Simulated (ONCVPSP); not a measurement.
How hard is this Li ONCV potential?

```
Element                 : Li
Generator               : ONCVPSP 4.0.1
Type                    : optimised norm-conserving Vanderbilt (ONCV)
Functional              : PBEsol
Relativity              : scalar-relativistic
Frozen core             : [He]
Valence charge          : 1
Reference configuration : 2p1
Partial waves           : s scattering state at 0.41 Ha: rc 4.30 bohr, ncon 3, nbas 7, qcut 1.2 1/bohr, 3 projectors, debl 2.2 Ha; 2p: rc 4.00 bohr, ncon 4, nbas 8, qcut 1.9 1/bohr, 2 projectors, debl 1.5 Ha; d scattering state at 0.06 Ha: rc 4.40 bohr, ncon 4, nbas 8, qcut 2.5 1/bohr, 2 projectors, debl 0.2 Ha
Local potential         : polynomial inside 2.70 bohr (lpopt 2, dvloc0 6 Ha)
Core correction         : polynomial model core, fcfact 0.3
```

In the s channel the program set the typed energies aside and used -0.121, 2.079, 4.279 Ha.

Q: For each optimised wave give the share of its norm inside rc, the residual kinetic energy above qcut (Ha) and the cutoffs (Ha) for errors of 10, 1, 0.1 and 0.01 mHa per electron.

A:

```json
{"wave": "s projector 1", "norm inside rc": "0.640", "residual KE": "9.9e-05", "10 mHa": "0.2", "1 mHa": "0.3", "0.1 mHa": "0.8", "0.01 mHa": "6.9"}
{"wave": "s projector 2", "norm inside rc": "0.283", "residual KE": "6.1e-01", "10 mHa": "4.8", "1 mHa": "7.7", "0.1 mHa": "18.4", "0.01 mHa": "43.1"}
{"wave": "s projector 3", "norm inside rc": "0.226", "residual KE": "1.1e+00", "10 mHa": "8.2", "1 mHa": "11.7", "0.1 mHa": "21.2", "0.01 mHa": "48.9"}
{"wave": "2p", "norm inside rc": "0.388", "residual KE": "3.5e-04", "10 mHa": "0.7", "1 mHa": "1.5", "0.1 mHa": "3.9", "0.01 mHa": "11.6"}
{"wave": "p projector 2", "norm inside rc": "0.303", "residual KE": "5.3e-01", "10 mHa": "16.1", "1 mHa": "20.4", "0.1 mHa": "29.2", "0.01 mHa": "47.8"}
{"wave": "d projector 1", "norm inside rc": "0.153", "residual KE": "1.6e-07", "10 mHa": "0.3", "1 mHa": "0.7", "0.1 mHa": "1.3", "0.01 mHa": "2.0"}
{"wave": "d projector 2", "norm inside rc": "0.310", "residual KE": "2.3e-06", "10 mHa": "0.8", "1 mHa": "1.3", "0.1 mHa": "2.1", "0.01 mHa": "2.7"}
```

The occupied waves need 1.5 Ha and 3.9 Ha for 1 and 0.1 mHa. The cutoffs count occupied waves only; projector 2 of the p channel, the hardest unoccupied one, needs 20 Ha at the loose tolerance. Note: ghosts flagged at negative energy: p at -86.6 eV (a further GHOST(-) flag falls on a real empty level of the atom); GHOST(+) flagged for p at 43.7 eV, s at 361.2 eV. A true bound ghost makes a file unfit for plane-wave use.

The ONCVPSP run behind this needed 4.8 s of wall time on one thread (processor not recorded).
